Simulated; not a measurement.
Reactions of ClF$_{2}$NbS (`[F][Nb]([F])(=[S])[Cl]`).

Computed with an electronic-structure code on PBE0-D4/def2-TZVP structures; ΔE is electronic, products minus reactants. CCSD(T)/CBS is the MP2 limit (def2-TZVPP, def2-QZVPP) plus CCSD(T) − MP2 in def2-TZVPP, frozen cores. This one scheme is used for every species. DFT in def2-TZVPP. Elements past krypton have def2 core potentials. For Ge, Mg, Nb, Ti outer-core shells are correlated without core-valence functions, which leaves a few kJ/mol of doubt a bond. Scalar relativity is left out up to krypton. Each species was taken in one conformer, which may not be the lowest.

```
                                                                                                     reaction  HF/CBS(def2) (kJ/mol)  CCSD/CBS(def2) (kJ/mol)  MP2/CBS(def2) (kJ/mol)  ωB97M-V (kJ/mol)  CCSD(T)/CBS(def2) (kJ/mol)
                                  `[F][Nb]([F])(=[S])[Cl]` + `NB(N)F` → `[NH2][Nb]([F])(=[S])[Cl]` + `NB(F)F`                      5                        1                      -1                10                           1
                                             `[F][Nb]([F])(=[S])[Cl]` + H₂O → `[OH][Nb]([F])(=[S])[Cl]` + H–F                     24                       17                      13                22                          16
                                `[F][Nb]([F])(=[S])[Cl]` + `CC(F)CF` → `[CH3][Nb]([F])(=[S])[Cl]` + `FCC(F)F`                    180                      182                     189               186                         184
                                               `[F][Nb]([F])(=[S])[Cl]` + H–F → `[F][Nb]([F])([F])=[S]` + HCl                    -14                       -2                      16               -13                           1
                                            `[F][Nb]([F])(=[S])[Cl]` + CH₄ → `[CH3][Nb]([F])(=[S])[Cl]` + H–F                    183                      160                     159               176                         161
                `[F][Nb]([F])(=[S])[Cl]` + `[F][Mg][O][SiH3]` → `[F][Nb]([F])([F])=[S]` + `[SiH3][O][Mg][Cl]`                    -45                      -27                      -9               -35                         -23
                                            `[F][Nb]([F])(=[S])[Cl]` + NH₃ → `[NH2][Nb]([F])(=[S])[Cl]` + H–F                     70                       52                      46                65                          52
                               `[F][Nb]([F])(=[S])[Cl]` + `N=C(N)BO` → `[OH][Nb]([F])(=[S])[Cl]` + `N=C(N)BF`                      9                       10                       9                14                          11
`[F][Nb]([F])(=[S])[Cl]` + `[OH][Ti]([OH])([Cl])[Cl]` → `[OH][Nb]([F])(=[S])[Cl]` + `[OH][Ti]([F])([Cl])[Cl]`                    -19                      -17                     -16               -18                         -17
      `[F][Nb]([F])(=[S])[Cl]` + `[CH3][GeH]([CH3])[Cl]` → `[CH3][Nb]([F])(=[S])[Cl]` + `[CH3][GeH]([F])[Cl]`                     80                       85                      89                93                          87
```

Largest T1 diagnostic: 0.024, for `[OH][Ti]([OH])([Cl])[Cl]`.

Wall-clock times of runs on species here (2 to 11 atoms): PBE0-D4/def2-TZVPP single point (22 runs), 0.15 to 5.5 s each on 2 to 4 threads; CCSD(T)/def2-QZVPP single point (6 runs), 0.75 to 28 s each on 2 threads, plus one NVIDIA H100 GPU for one of the runs; wB97M-V/def2-TZVPP single point (22 runs), 0.55 to 23 s each on 2 to 4 threads; MP2/def2-QZVPP single point (16 runs), 8 to 25 s each on 2 to 4 threads; PBE0-D4/def2-TZVP vibrational analysis (21 runs), 0.8 s to 2.6 min each on 2 to 4 threads; CCSD(T)/def2-TZVPP single point (22 runs), 0.25 s to 4.5 min each on 2 to 4 threads, plus one NVIDIA H100 GPU for one of the runs. They ran on various AMD EPYC, Arm Neoverse and Intel Xeon processors (where recorded). Some hosts and some GPUs were shared with other jobs. The program was a development build.
